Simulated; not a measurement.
The numbers below are computed, except where a source is named.
All-electron atom: Cu2.25+ in [Ar] 3d(up 4.5, down 4.25) (fractional occupations, a model configuration).

Level of theory: non-relativistic Kohn-Sham, PBEsol, spin-polarised, spherical densities, point nucleus (a radial shooting solver on a logarithmic mesh with Libxc functionals).

Energy parts (Ry):
total: -3275.17978
kinetic: 3272.62924
electron-nucleus: -7784.65299
Hartree: 1366.34771
exchange-correlation: -129.50374

Orbitals (lengths in bohr, moments of r in powers of bohr; <r^-3> diverges for s and p1/2; r(90%) holds 90 % of the orbital's charge):
[
 {"orbital": "1s up", "occ.": "1", "eigenvalue (Ry)": "-644.5139", "r(90%)": "0.0943", "<r^2>": "0.003755", "<r^-3>": "-"},
 {"orbital": "1s down", "occ.": "1", "eigenvalue (Ry)": "-644.5138", "r(90%)": "0.0943", "<r^2>": "0.003755", "<r^-3>": "-"},
 {"orbital": "2s up", "occ.": "1", "eigenvalue (Ry)": "-78.62498", "r(90%)": "0.369", "<r^2>": "0.06725", "<r^-3>": "-"},
 {"orbital": "2s down", "occ.": "1", "eigenvalue (Ry)": "-78.61315", "r(90%)": "0.369", "<r^2>": "0.06723", "<r^-3>": "-"},
 {"orbital": "2p up", "occ.": "3", "eigenvalue (Ry)": "-69.22774", "r(90%)": "0.340", "<r^2>": "0.05298", "<r^-3>": "673.1"},
 {"orbital": "2p down", "occ.": "3", "eigenvalue (Ry)": "-69.21896", "r(90%)": "0.340", "<r^2>": "0.05296", "<r^-3>": "673.2"},
 {"orbital": "3s up", "occ.": "1", "eigenvalue (Ry)": "-10.37644", "r(90%)": "1.08", "<r^2>": "0.5982", "<r^-3>": "-"},
 {"orbital": "3s down", "occ.": "1", "eigenvalue (Ry)": "-10.35518", "r(90%)": "1.08", "<r^2>": "0.5985", "<r^-3>": "-"},
 {"orbital": "3p up", "occ.": "3", "eigenvalue (Ry)": "-7.44856", "r(90%)": "1.15", "<r^2>": "0.6598", "<r^-3>": "86.06"},
 {"orbital": "3p down", "occ.": "3", "eigenvalue (Ry)": "-7.42757", "r(90%)": "1.15", "<r^2>": "0.6604", "<r^-3>": "85.97"},
 {"orbital": "3d up", "occ.": "4.5", "eigenvalue (Ry)": "-2.53653", "r(90%)": "1.55", "<r^2>": "1.046", "<r^-3>": "8.579"},
 {"orbital": "3d down", "occ.": "4.25", "eigenvalue (Ry)": "-2.51677", "r(90%)": "1.55", "<r^2>": "1.052", "<r^-3>": "8.554"}
]

The highest occupied level is 3d down at -34.242 eV. Summed over all electrons, <r^2> = 14.79 bohr^2, which gives a Langevin (diamagnetic) susceptibility term of -11.7 x 10^-6 cm^3/mol. The density falls to 0.001 e/bohr^3 at r = 2.84 bohr. Spin moment in Bohr magnetons: 0.25. The electron density at the nucleus is 1.661e+04 e/bohr^3. The spin density at the nucleus is -0.0625 e/bohr^3 (1s -0.0039, 2s -0.1384, 3s 0.0799), a Fermi contact field of -3.28 T. Virial ratio -V/T = 2.00078.

The run behind this needed 0.17 s on one thread (processor not recorded).
